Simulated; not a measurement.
FH$_{6}$NOSi$_{2}$ (`O[SiH2]N[SiH2]F`). Charge 0, multiplicity 1.

```xyz
11

O    -0.265   -2.497    0.344
Si    0.608   -1.214   -0.194
N    -0.365    0.165   -0.560
Si   -0.308    1.711    0.161
F     0.709    2.698   -0.584
H    -0.779   -2.383    1.145
H     1.576   -0.734    0.825
H     1.277   -1.736   -1.405
H    -0.990    0.069   -1.350
H    -1.639    2.353    0.067
H     0.177    1.570    1.551
```

Problem. Give the diagnostics of a CCSD(T)/def2-TZVPP run (frozen core). (An estimate is asked.)

Solution. Computed: T1 = 0.0115, largest single amplitude 0.016, largest double 0.015, (T) share of the correlation energy 3.2 %, 9 CCSD cycles. The RHF solution is stable towards an unrestricted one. T1 lies under the customary mark of 0.02 for closed shells.
